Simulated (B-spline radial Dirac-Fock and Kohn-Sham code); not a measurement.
Scattering functions of Es¹³⁺

System: the Es¹³⁺ ion, 1s2 2s2 2p6 3s2 3p6 3d10 4s2 4p6 4d10 4f14 5s2 5p6 5d10 5f4 6s2 6p2.

The run's input, task.json:

```json
{"items": [{
  "Z": 99,
  "q": 13,
  "cfg": [[1, 0, 2], [2, 0, 2], [2, 1, 6], [3, 0, 2], [3, 1, 6], [3, 2, 10], [4, 0, 2], [4, 1, 6], [4, 2, 10], [4, 3, 14], [5, 0, 2], [5, 1, 6], [5, 2, 10], [5, 3, 4], [6, 0, 2], [6, 1, 2]],
  "A": 252,
  "rrms": 5.8505,
  "do": ["scatter"],
  "s": [0.0, 0.05, 0.1, 0.15, 0.2, 0.25, 0.3, 0.35, 0.4, 0.45, 0.5, 0.6, 0.7, 0.8, 0.9, 1.0, 1.1, 1.2, 1.4, 1.6, 1.8, 2.0, 2.5, 3.0, 3.5, 4.0, 5.0, 6.0],
  "pz": [0, 0.1, 0.2, 0.3, 0.4, 0.5, 0.6, 0.8, 1.0, 1.2, 1.4, 1.6, 1.8, 2.0, 2.5, 3.0, 4.0, 5.0, 7.0, 10.0, 15.0, 20.0, 30.0, 40.0, 60.0, 100.0],
  "hv_scatter": [2000, 5000, 10000, 17479.3, 30000, 50000, 100000, 500000]
}]}
```

Command: `python xray_run.py task.json out`

Model: configuration-average Dirac-Fock orbitals. Program: a radial finite-basis atomic code. f₀ is the Fourier transform of the spherical electron density, S the Waller-Hartree incoherent function, and s = sin θ/λ. The electron scattering factor follows from the Mott-Bethe formula f_e = 0.023934 Å⁻¹·(Z − f₀)/s².

| s (Å⁻¹) | f₀ | S | f_e (Å) |
| --- | --- | --- | --- |
| 0 | 86.000 | 0.000 | – |
| 0.05 | 85.569 | 0.410 | 128.579 |
| 0.1 | 84.310 | 1.572 | 35.159 |
| 0.15 | 82.315 | 3.307 | 17.749 |
| 0.2 | 79.721 | 5.385 | 11.536 |
| 0.25 | 76.691 | 7.597 | 8.543 |
| 0.3 | 73.393 | 9.797 | 6.810 |
| 0.35 | 69.977 | 11.908 | 5.670 |
| 0.4 | 66.570 | 13.909 | 4.851 |
| 0.45 | 63.265 | 15.811 | 4.224 |
| 0.5 | 60.123 | 17.637 | 3.722 |
| 0.6 | 54.441 | 21.126 | 2.962 |
| 0.7 | 49.581 | 24.449 | 2.414 |
| 0.8 | 45.442 | 27.603 | 2.003 |
| 0.9 | 41.890 | 30.582 | 1.688 |
| 1 | 38.803 | 33.387 | 1.441 |
| 1.1 | 36.079 | 36.014 | 1.245 |
| 1.2 | 33.638 | 38.444 | 1.086 |
| 1.4 | 29.373 | 42.665 | 0.850 |
| 1.6 | 25.723 | 46.127 | 0.685 |
| 1.8 | 22.603 | 49.080 | 0.564 |
| 2 | 20.012 | 51.726 | 0.473 |
| 2.5 | 15.669 | 57.544 | 0.319 |
| 3 | 13.316 | 62.426 | 0.228 |
| 3.5 | 11.642 | 66.290 | 0.171 |
| 4 | 10.091 | 69.223 | 0.133 |
| 5 | 7.419 | 73.300 | 0.088 |
| 6 | 5.777 | 76.101 | 0.062 |

f₀ starts at the number of electrons, 86, and has fallen to half at s ≈ 0.87 Å⁻¹. The sum of ⟨r²⟩ over the electrons is 23.52 bohr². For an ion f_e diverges as s goes to zero, because of the net charge.

Values without a named source are computed, but for edge energies of neutral atoms, which are taken from tables.
